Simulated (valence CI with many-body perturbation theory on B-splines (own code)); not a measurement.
**Energy levels of Sg XXVI**

Computed by relativistic CI+MBPT: three valence electrons over a frozen Dirac-Fock core [Xe] 4f14 5d10, radial functions for each j: 8 s, 8 p, 9 d, 9 f, 6 g, 3 h, 2 i, with the one-electron correlation potential Σ1 (screened to all orders), the two-electron term Σ2, the three-electron term Σ3, Breit, model QED; selected single and double excitations, second order for the rest (own B-spline code, finite nucleus).

No measured levels were compared; by estimate terms of the open shell hold to a few per cent of their energy, and close levels can change places; configurations with another count of f electrons can be misplaced by thousands of cm⁻¹. Core correlation moves these levels by up to 13000 cm⁻¹, and in measured spectra 5 to 20 % of such shifts remained as error; rates that hang on mixing are uncertain with them. The start configuration was taken from a lighter ion of the sequence.

Levels 1 to 45 of 62, with energies above the lowest level, (5f5/2 6s^2) J=5/2. "Leading %" is the weight of the configuration and term that name the level; weights of strongly mixed levels are sums over their largest components and can fall short. In the jj column 3d3/2^4 stands for four electrons in 3d with j = 3/2.

```
No.  Configuration  Term     J  E (cm⁻¹)  Leading %      g             Leading jj
  1          5f6s²   ²F°   5/2       0.0         98  0.854      5f5/2 6s^2 (98 %)
  2          5f²6s    ⁴H   7/2      4929         85  0.699      5f5/2^2 6s (98 %)
  3          5f²6s    ⁴H   9/2     13184         52  0.984      5f5/2^2 6s (95 %)
  4          5f²6s    ⁴F   3/2     18871         78  0.496      5f5/2^2 6s (93 %)
  5          5f²6s    ⁴F   5/2     25210         51  1.052      5f5/2^2 6s (92 %)
  6            5f³   ⁴I°   9/2     35177         66  0.800         5f5/2^3 (95 %)
  7          5f6s²   ²F°   7/2     45819         98  1.141      5f7/2 6s^2 (98 %)
  8          5f²6s    ⁴H  11/2     50484         88  1.125  5f5/2 5f7/2 6s (97 %)
  9          5f²6s    ⁴H   9/2     53768         43  1.061  5f5/2 5f7/2 6s (96 %)
 10          5f²6s    ⁴F   7/2     55495         85  1.177  5f5/2 5f7/2 6s (99 %)
 11            5f³   ²D°   3/2     57806         40  0.775         5f5/2^3 (95 %)
 12          5f²6s    ⁴P   1/2     59227         72  2.347      5f5/2^2 6s (88 %)
 13          5f²6s    ²H   9/2     62961         53  1.061  5f5/2 5f7/2 6s (97 %)
 14          5f²6s    ⁴F   5/2     64362         45  1.018  5f5/2 5f7/2 6s (92 %)
 15          5f²6s    ²G   7/2     67162         46  0.984  5f5/2 5f7/2 6s (96 %)
 16            5f³   ⁴G°   5/2     73149         48  0.782         5f5/2^3 (89 %)
 17            5f³   ⁴I°  11/2     73386         89  0.977   5f5/2^2 5f7/2 (98 %)
 18          5f²6s    ⁴H  13/2     73593         65  1.175  5f5/2 5f7/2 6s (73 %)
 19          5f²6s    ⁴P   3/2     80249         63  1.367  5f5/2 5f7/2 6s (95 %)
 20          5f²6s    ⁴P   5/2     80311         49  1.272  5f5/2 5f7/2 6s (99 %)
 21          5f²6s    ²I  11/2     83306         61  0.986  5f5/2 5f7/2 6s (94 %)
 22            5f³   ²G°   9/2     86812         35  1.004   5f5/2^2 5f7/2 (94 %)
 23          5f²6s    ²P   3/2     90176         35  1.258  5f5/2 5f7/2 6s (90 %)
 24            5f³   ⁴I°  13/2     93023         51  1.030   5f5/2^2 5f7/2 (84 %)
 25            5f³   ⁴F°   5/2     94126         65  0.976   5f5/2^2 5f7/2 (97 %)
 26            5f³   ⁴S°   3/2     94334         41  1.331   5f5/2^2 5f7/2 (97 %)
 27            5f³   ²G°   7/2     96223         51  1.002   5f5/2^2 5f7/2 (98 %)
 28          5f²6s    ²P   1/2     99757         80  1.040  5f5/2 5f7/2 6s (94 %)
 29          5f²6s    ⁴F   9/2    104500         49  1.209      5f7/2^2 6s (98 %)
 30            5f³   ²K°  15/2    105230         44  1.054   5f5/2^2 5f7/2 (86 %)
 31            5f³   ⁴G°   7/2    105310         61  1.067   5f5/2^2 5f7/2 (93 %)
 32          5f²6s    ²I  13/2    106910         65  1.129      5f7/2^2 6s (73 %)
 33            5f³   ⁴D°   1/2    113340         59  0.266   5f5/2^2 5f7/2 (98 %)
 34            5f³   ⁴D°   3/2    113530         44  1.063   5f5/2^2 5f7/2 (91 %)
 35            5f³   ⁴D°   5/2    113660         40  1.129   5f5/2^2 5f7/2 (94 %)
 36            5f³   ²H°  11/2    114370         41  1.057   5f5/2^2 5f7/2 (92 %)
 37          5f²6s    ²F   7/2    114810         61  1.067      5f7/2^2 6s (97 %)
 38          5f²6s    ²H  11/2    115300         53  1.029      5f7/2^2 6s (91 %)
 39            5f³   ²H°   9/2    119650         28  1.117   5f5/2^2 5f7/2 (71 %)
 40            5f³   ⁴I°  13/2    123980         49  1.023   5f5/2 5f7/2^2 (85 %)
 41          5f²6s    ²D   5/2    126550         50  1.336      5f7/2^2 6s (99 %)
 42            5f³   ²H°   9/2    134780         40  1.074   5f5/2 5f7/2^2 (93 %)
 43          5f²6s    ²P   3/2    135920         59  1.137      5f7/2^2 6s (90 %)
 44            5f³   ⁴F°   7/2    137360         46  1.063   5f5/2 5f7/2^2 (96 %)
 45            5f³   ⁴I°  15/2    137530         51  1.073   5f5/2 5f7/2^2 (72 %)
```

The ionisation energy to 5f² ³H4 of the next ion comes out as 613.6 eV. All 62 levels together are meant to be complete up to 194420 cm⁻¹.

Timing: the run behind this took 3 min on one thread of Arm Neoverse V1. The host was shared with other jobs.
